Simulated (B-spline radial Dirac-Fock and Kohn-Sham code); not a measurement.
## Form factor and incoherent scattering function of Po⁴⁶⁺

System: Po⁴⁶⁺, 1s2 2s2 2p6 3s2 3p6 3d10 4s2 4p6 4d2.

Input of the calculation (task.json; shells as n, l, electrons):

```json
{"items": [{
  "Z": 84,
  "q": 46,
  "cfg": [[1, 0, 2], [2, 0, 2], [2, 1, 6], [3, 0, 2], [3, 1, 6], [3, 2, 10], [4, 0, 2], [4, 1, 6], [4, 2, 2]],
  "A": 209,
  "rrms": 5.5628,
  "do": ["scatter"],
  "s": [0.0, 0.05, 0.1, 0.15, 0.2, 0.25, 0.3, 0.35, 0.4, 0.45, 0.5, 0.6, 0.7, 0.8, 0.9, 1.0, 1.1, 1.2, 1.4, 1.6, 1.8, 2.0, 2.5, 3.0, 3.5, 4.0, 5.0, 6.0],
  "pz": [0, 0.1, 0.2, 0.3, 0.4, 0.5, 0.6, 0.8, 1.0, 1.2, 1.4, 1.6, 1.8, 2.0, 2.5, 3.0, 4.0, 5.0, 7.0, 10.0, 15.0, 20.0, 30.0, 40.0, 60.0, 100.0],
  "hv_scatter": [1000, 2000, 5000, 8047.8, 10000, 17479.3, 500000, 1000000]
}]}
```

Launch: `python xray_run.py task.json out`

Method: relativistic Hartree-Fock (Dirac-Fock) wave functions, averaged over the configuration. Computed with an atomic code on a B-spline grid. f₀ is the Fourier transform of the spherical electron density, S the Waller-Hartree incoherent function, and s = sin θ/λ. The electron scattering factor follows from the Mott-Bethe formula f_e = 0.023934 Å⁻¹·(Z − f₀)/s².

```tsv
s (Å⁻¹)	f₀	S	f_e (Å)
0	38.000	0.000	–
0.05	37.965	0.033	440.724
0.1	37.859	0.132	110.434
0.15	37.684	0.295	49.268
0.2	37.441	0.519	27.859
0.25	37.132	0.800	17.948
0.3	36.762	1.135	12.562
0.35	36.333	1.519	9.313
0.4	35.848	1.944	7.203
0.45	35.314	2.407	5.754
0.5	34.733	2.902	4.717
0.6	33.456	3.960	3.360
0.7	32.058	5.078	2.537
0.8	30.583	6.219	1.998
0.9	29.070	7.356	1.623
1	27.557	8.471	1.351
1.1	26.075	9.553	1.146
1.2	24.649	10.595	0.986
1.4	22.033	12.553	0.757
1.6	19.786	14.337	0.600
1.8	17.900	15.945	0.488
2	16.320	17.380	0.405
2.5	13.241	20.341	0.271
3	10.798	22.726	0.195
3.5	8.776	24.767	0.147
4	7.227	26.527	0.115
5	5.440	29.306	0.075
6	4.607	31.305	0.053
```

f₀ starts at the number of electrons, 38, and has fallen to half at s ≈ 1.68 Å⁻¹. The sum of ⟨r²⟩ over the electrons is 1.923 bohr². For an ion f_e diverges as s goes to zero, because of the net charge.
